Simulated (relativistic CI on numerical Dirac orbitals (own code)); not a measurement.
# Radial parameters of Fl¹⁰⁷⁺

Calculated at this level of theory: Dirac-Coulomb-Breit CI, orbitals from a KLI potential per configuration, model QED (radiative potential, 1s self-energy scaled to tabulated hydrogen-like ionisation energies up to Z = 110 and extrapolated), unscaled Slater integrals (own radial code, finite nucleus).

Slater integrals F^k, G^k are unscaled and averaged over j, outside the closed core 1s2; ζ comes from projecting the Hamiltonian with its Breit term on Σ l·s of the shell.

- 2s²2p³: F^2(2p,2p) = 2.315e+06, ζ(2p) = 6.7038e+07 cm⁻¹; <r>(2p) = 0.03786, <r^2>(2p) = 0.00182 (bohr units).
- 2s2p⁴: F^2(2p,2p) = 2.3144e+06, G^1(2s,2p) = 2.7155e+06, ζ(2p) = 6.7064e+07 cm⁻¹; <r>(2s) = 0.03805, <r^2>(2s) = 0.001789, <r>(2p) = 0.03787, <r^2>(2p) = 0.001821 (bohr units).
- 2p⁵: ζ(2p) = 6.7091e+07 cm⁻¹; <r>(2p) = 0.03789, <r^2>(2p) = 0.001824 (bohr units).

Averages of the first 10 configurations, taken without configuration mixing, which lowers the lowest level and can move excited configurations by several eV; other configurations of the list can lie among them:

```
Configuration  Parity  States  Average energy above the lowest level (eV)
       2s²2p³     odd      20                                     12404.3
        2s2p⁴    even      30                                     21351.4
          2p⁵     odd       6                                     30418.9
     2s²2p²3s    even      30                                     36110.3
     2s²2p²3p     odd      90                                     38733.3
     2s²2p²3d    even     150                                     40529.4
        2p⁴3s    even      30                                     54062.0
      2s2p³3s     odd      80                                     45025.7
        2p⁴3p     odd      90                                     56653.4
     2s²2p²4s    even      30                                     46713.3
```

The run behind this needed 0.7 s of wall time on one thread (processor not recorded).
